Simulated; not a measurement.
## One elementary step

Start structure (C2H9NSi, singlet), relaxed at PBE0-D4/def2-TZVP:

```
atom    x (Å)    y (Å)    z (Å)
 Si1  -0.9084  -0.8420   1.0940
  C2   0.9855  -0.7011   1.4079
  H3  -0.4588  -1.0921  -1.3563
  N4  -0.8237  -0.2890  -0.8518
  C5  -0.1007   0.9326  -1.2347
  H6  -1.2743   0.6055   1.4396
  H7   1.4632   0.2515   1.1629
  H8   1.5346  -1.5094   0.9133
  H9   1.1286  -0.8580   2.4832
 H10  -1.8006  -0.2173  -1.1205
 H11  -0.4994   1.7603  -0.6501
 H12  -0.1972   1.1478  -2.3021
 H13   0.9513   0.8114  -0.9851
```

The step: CH₄Si ([CH3][SiH]) + CH₅N ([CH3][NH2]) → C₂H₉NSi (CN[SiH2]C); bonds formed: Si1–H3; dative contacts that become bonds: Si1–N4; bonds broken: H3–N4. Program: an electronic-structure code. Basis: def2-TZVPP and def2-QZVPP. Cores are frozen in the correlated methods. Extrapolation: Hartree–Fock as exp(−7.88 √X), correlation as X^−2.97. Energies below are by CCSD(T) at an estimated basis limit (MP2 extrapolated from triple and quadruple zeta, plus CCSD(T) − MP2 in triple zeta).

(1) What are the electronic barrier and the energy of the step, from the start structure to the end structure? (Judge from chemistry; the value comes from the calculation.)

The T1 diagnostic stays at or below 0.013. The restricted Hartree–Fock reference is unstable towards an unrestricted one at one or more of these structures.

Answers

(1) The calculation gives: Barrier 35.43 kcal/mol; step energy -38.52 kcal/mol (downhill); reverse barrier, their difference, 73.95 kcal/mol. Barrier and step energy count from the start structure, the reverse barrier from the end structure.

The saddle point: One imaginary mode of 1544i cm⁻¹.
```
  pair  start (Å)  saddle (Å)  end (Å)
Si1–H3       2.50        1.64     1.49
Si1–N4       2.02        1.88     1.72
 H3–N4       1.02        1.35     2.56
```

Zero-point energy (harmonic, PBE0-D4): ZPE is 70.35 kcal/mol at the start and 66.08 kcal/mol at the saddle, so the barrier goes from 35.43 to 31.16 kcal/mol.

Losses and insertions of silylenes and their heavier kin drive the gas-phase chemistry of silicon and germanium vapour deposition.

Labels in which every atom is bracketed show which atoms are joined, not bond orders.

For scale, one of the runs: CCSD(T)/def2-TZVPP, 261 basis functions (an equivalent command: `dft run in.yaml --threads 4`). Time: 2.1 min of wall clock on 4 CPU threads; the host was shared. Peak host memory: 6.2 GiB.
